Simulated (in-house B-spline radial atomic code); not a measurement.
Settings and results of a run for the dubnium ion Db³⁺ (with a hole in an inner shell). Level of theory: Dirac-Hartree-Fock, average of the jj configuration, Fermi nucleus of rms radius 5.95995 fm; calculated with an all-electron radial atomic-structure program (B-spline basis).

In the input, a minus or plus after the letter marks the j = l - 1/2 or j = l + 1/2 subshell.

Command:
```bash
python run_scf.py task.json out
```
Settings (nuclear radius in fm, mass in u):
```
Z                105
configuration    1s2 2s2 2p6 3s2 3p6 3d10 4s2 4p6 4d10 4f14 5s2 5p6 5d10 5f-5 5f+8 6s2 6p6 6d2 7s1
hamiltonian      dirac
method           hf
spin_polarised   False
nucleus          fermi
rms_radius       5.95995
atomic_mass      268.12567
speed_of_light   137.035999084
```

Output (hartree, bohr):
```
 radial grid: 80 intervals, B-splines of order 8, outer radius 60 bohr

 iter        energy (Eh)    residual
    1      -39689.567448    3.09e+00
    2      -39695.183758    2.41e-01
    3      -39695.544793    9.76e-02
    4      -39695.586798    3.90e-02
    5      -39695.592331    9.08e-03
    6      -39695.592882    8.27e-04
    7      -39695.592888    1.07e-04
    8      -39695.592888    6.24e-05
    9      -39695.592888    2.03e-06
   10      -39695.592888    1.26e-07

 total energy                    -39695.59289
 kinetic                           53044.3189
 electron-nucleus                -106483.2359
 electron-electron                 13743.3241

 first-order corrections (not in the total)
   Gaunt                            68.8713
   retardation                      -7.1056
   frequency dependence             -1.8996
   self-energy                      62.1032
   Uehling                         -19.4718
   Wichmann-Kroll                    1.1790
   recoil                            0.0423

 orbital      occ     eigenvalue          <r>       <r^2>       <1/r>     <1/r^2>     <1/r^3>       r_max    small
 1s1/2      2.000     -5956.1907    0.0110599 0.000175786     159.103     78142.3           -    0.006221  1.75e-01
 2s1/2      2.000     -1182.6509    0.0454592  0.00252676     41.6484       14238           -     0.03909  4.24e-02
 2p1/2      2.000     -1145.6645    0.0359811  0.00167872     41.7858     4876.86           -      0.0266  4.28e-02
 2p3/2      4.000      -867.1936    0.0481188  0.00282792      26.599      977.69     57641.6     0.03736  3.38e-02
 3s1/2      2.000      -315.4439       0.1194   0.0165011     14.8414     3446.16           -      0.1115  1.48e-02
 3p1/2      2.000      -298.3030     0.111207   0.0145968     14.7818      1243.8           -      0.1022  1.48e-02
 3p3/2      4.000      -231.4486     0.132786   0.0205576     10.7554     254.529     15219.5      0.1231  1.22e-02
 3d3/2      4.000      -205.1983      0.11376   0.0152047     10.6363     143.674     2730.48     0.09377  1.21e-02
 3d5/2      6.000      -192.9830     0.119845   0.0167476     9.95322     121.924     1924.17      0.0991  1.15e-02
 4s1/2      2.000       -89.4235     0.256895   0.0746877     6.33713     978.641           -       0.247  5.63e-03
 4p1/2      2.000       -81.2946      0.25333   0.0732476     6.23563     351.876           -      0.2419  5.54e-03
 4p3/2      4.000       -62.5583     0.292684   0.0974046     4.89487     74.5272     4343.06      0.2803  4.58e-03
 4d3/2      4.000       -49.8994     0.285403   0.0938468     4.71677     40.8633     753.734      0.2668  4.34e-03
 4d5/2      6.000       -46.6678      0.29652    0.101073     4.47482     34.8177     514.602      0.2773  4.12e-03
 4f5/2      6.000       -30.0087     0.277677   0.0892489     4.23583     21.5475     135.507      0.2296  3.75e-03
 4f7/2      8.000       -29.1127     0.282628   0.0922688     4.14866     20.5581     124.594       0.234  3.66e-03
 5s1/2      2.000       -23.1911     0.519446    0.301762      2.8681     272.558           -      0.4991  1.98e-03
 5p1/2      2.000       -19.6415     0.532458    0.318526     2.75819     94.6447           -      0.5071  1.87e-03
 5p3/2      4.000       -14.6443     0.612367    0.420902     2.25231     20.2987     1129.08      0.5808  1.51e-03
 5d3/2      4.000        -9.3688     0.660978    0.495759     2.03648     10.1371     171.474      0.6087  1.27e-03
 5d5/2      6.000        -8.6769     0.687793    0.536553      1.9376      8.5944     114.346      0.6317  1.19e-03
 5f5/2      5.000        -2.6243     0.859576    0.869694      1.5172     3.89227     19.8521      0.7111  7.72e-04
 5f7/2      8.000        -2.5075     0.881203    0.914687     1.47541     3.64184     17.6519      0.7253  7.35e-04
 6s1/2      2.000        -4.8609      1.11152     1.38015     1.23217     60.3823           -       1.027  5.26e-04
 6p1/2      2.000        -3.6051      1.20246      1.6221     1.12688     18.9879           -       1.093  4.51e-04
 6p3/2      4.000        -2.6434      1.43363     2.30438    0.905782     3.74568     192.065       1.287  3.15e-04
 6d3/2      0.800        -1.3249      1.91118     4.15602    0.666395     1.25579     17.5529        1.62  1.71e-04
 6d5/2      1.200        -1.2763      1.99636     4.52394    0.633216      1.0542      11.323         1.7  1.55e-04
 7s1/2      1.000        -1.2174       2.6303     7.67871    0.485128     9.61648           -       2.405  9.75e-05
```

Run time, properties included: 2.3 s on 1 thread of Arm Neoverse V1, on a shared host.

For the Dirac Hamiltonian the kinetic term is c α·p + (β - 1)c².
